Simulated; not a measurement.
Zn I, 30 electrons, occupied as [Ar] 3d9 4s2 4p1 (not the ground configuration). All-electron calculation, scalar-relativistic Kohn-Sham, PBE, spin-polarised, spherical densities, point nucleus; open shells are filled with parallel spins first. Program: a radial shooting solver on a logarithmic mesh with Libxc functionals.

Normalised radial functions P(r) = r R(r), r in bohr:

r,3p up,4s up,4p down
0.00596,0.0108,0.0538,0.0020
0.009107,0.0235,0.0734,0.0043
0.01392,0.0500,0.0944,0.0092
0.02127,0.1030,0.1095,0.0190
0.03249,0.2007,0.1039,0.0370
0.04965,0.3584,0.0572,0.0659
0.07587,0.5562,-0.0417,0.1019
0.1159,0.6803,-0.1574,0.1235
0.1772,0.4976,-0.1780,0.0865
0.2707,-0.1581,0.0036,-0.0382
0.4137,-0.9864,0.2666,-0.1821
0.6321,-1.2738,0.2474,-0.1780
0.9659,-0.8339,-0.1693,0.0459
1.476,-0.2836,-0.6063,0.3518
2.255,-0.0433,-0.6814,0.5415
3.446,-0.0021,-0.4102,0.5061
5.266,0.0000,-0.1245,0.3063
8.047,0.0000,-0.0158,0.1073
12.3,0.0000,-0.0006,0.0193

3p up: eigenvalue -92.718 eV, 1 radial node at r = 0.249 bohr, <r> = 0.707 bohr, 90 % of the charge inside 1.09 bohr. 4s up: eigenvalue -8.990 eV, 3 radial nodes at r = 0.0649, 0.269, 0.836 bohr, <r> = 2.40 bohr, 90 % of the charge inside 3.66 bohr. 4p down (empty): eigenvalue -2.084 eV, 2 radial nodes at r = 0.243, 0.904 bohr, <r> = 3.49 bohr, 90 % of the charge inside 5.58 bohr.

Cost: the calculation behind this took 0.26 s of wall time on one thread (processor not recorded).
